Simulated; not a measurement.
Problem. All-electron atom: the nobelium ion No+ in [Rn] 5f14 7s1 (the NIST ground configuration). Method: scalar-relativistic Kohn-Sham, PBE, spin-polarised, spherical densities, finite nucleus; open shells are filled with parallel spins first (spin-orbit coupling, left out, can overturn this in heavy ions); Fermi nuclear charge, rms radius 5.9 fm (estimated from 0.836 A^(1/3) + 0.57 fm); computed with a radial shooting solver on a logarithmic mesh with Libxc functionals. Some entries of the table are withheld. Estimate them.

orbital  occ.  eigenvalue (hartree)  r(max) (bohr)
1s up       1             -5510.377       0.006633
1s down     1             -5510.377       0.006633
2s up       1             -1073.797        0.04084
2s down     1             -1073.797        0.04084
2p up       3             -854.9021        0.03612
2p down     3             -854.9019        0.03612
3s down     1             -279.8111         0.1166
3s up       1             -279.8111         0.1166
3p down     3             -220.4267         0.1221
3p up       3             -220.4266         0.1221
3d down     5             -176.9287         0.1004
3d up       5             -176.9287         0.1004
4s up       1             -75.44810         0.2585
4s down     1             -75.44798         0.2585
4p up       3             -56.13763         0.2815
4p down     3             -56.13746         0.2815
4d up       5             -39.55777         0.2839
4d down     5             -39.55758         0.2839
4f up       7             -23.00752         0.2421
4f down     7             -23.00740         0.2421
5s down     1             -17.59816         0.5236
5s up       1             -17.59805         0.5236
5p down     3             -11.37030         0.5884
5p up       3             -11.37014         0.5884
5d up       5              -5.64295         0.6544
5d down     5              -5.64293         0.6544
6s up       1              -2.59807          1.097
6s down     1              -2.59648          1.096
6p up       3              -1.20266          1.353
6p down     3              -1.19655          1.351
5f up       7              -0.47175            (1)
5f down     7              -0.46983            (2)
7s up       1                   (3)          2.941
7s down     0                   (4)          2.923
6d up       0              -0.23041          2.238
6d down     0              -0.20452          2.171
7p up       0              -0.19912          4.195

Solution. 
(1) 5f up r(max) (bohr): 0.7847
(2) 5f down r(max) (bohr): 0.7845
(3) 7s up eigenvalue (hartree): -0.37120
(4) 7s down eigenvalue (hartree): -0.34012

Run time: the calculation behind this took 0.5 s (wall time) on one thread (processor not recorded).
